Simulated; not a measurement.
Cost and result up the ladder for GaH2(iPr) (C3H9Ga) (13 atoms). Total charge 0; singlet. Geometry: PBE0-D4/def2-SVP.

```xyz
13

C    -0.2564    0.2956   -0.2374
C    -0.7152   -1.0949   -0.6707
C     1.2128    0.5293   -0.5929
Ga   -0.5157    0.5644    1.7169
H    -1.2598    1.8203    2.3143
H     0.0793   -0.5188    2.7032
H    -0.8664    1.0517   -0.7619
H    -1.7887   -1.2638   -0.4853
H    -0.1615   -1.8897   -0.1427
H    -0.5471   -1.2508   -1.7520
H     1.3873    0.3813   -1.6743
H     1.5521    1.5504   -0.3512
H     1.8791   -0.1750   -0.0659
```

The program on 2 threads of Intel Xeon Platinum 8488C on a shared host. Times are rough, and most runs start from the orbitals of an earlier one. ωB97M-V/def2-TZVP serves as the yardstick here, not as an exact answer. Differences are given only for rows in sets of like size (and for xTB, whose basis is part of the method), since another set adds its own error. Binding counts from free atoms at the same level (C triplet, Ga doublet, H doublet; other spins of the atoms weren't run), without zero-point energy or a counterpoise term.

Correlated methods freeze 12 core orbitals; core or outer-core shells of Ga are correlated, in sets that lack core-valence functions. The rows differ in basis, and correlated rows in double-zeta sets carry the largest basis error. Another isomer (singlet) lies 0.88 eV lower at PBE0-D4/def2-TZVP; other spin states weren't run for this one.

Correlated methods converge slowly with the basis, most of all in double-zeta sets.

| level | functions | wall time | binding energy per atom (eV) | difference from ωB97M-V/def2-TZVP (eV) |
| --- | --- | --- | --- | --- |
| PBE-D4/def2-SVP | 119 | 1.4 s | 3.67 | – |
| PBE0-D4/def2-SVP | 119 | 1.9 s | 3.65 | – |
| PBE-D4/def2-TZVP (with forces) | 195 | 3.5 s | 3.65 | 0.03 |
| PBE0-D4/def2-TZVP | 195 | 3.7 s | 3.62 | 0.01 |
| MP2/def2-TZVP | 195 | 3.9 s | 3.51 | -0.10 |
| r2SCAN-D4/def2-TZVP | 195 | 4.5 s | 3.62 | 0.01 |
| B97M-V/def2-TZVP | 195 | 8.5 s | 3.62 | 0.01 |
| ωB97M-V/def2-TZVP | 195 | 8.5 s | 3.61 | 0.00 |
| CCSD(T)/def2-SVP | 119 | 11 s | 3.48 | – |
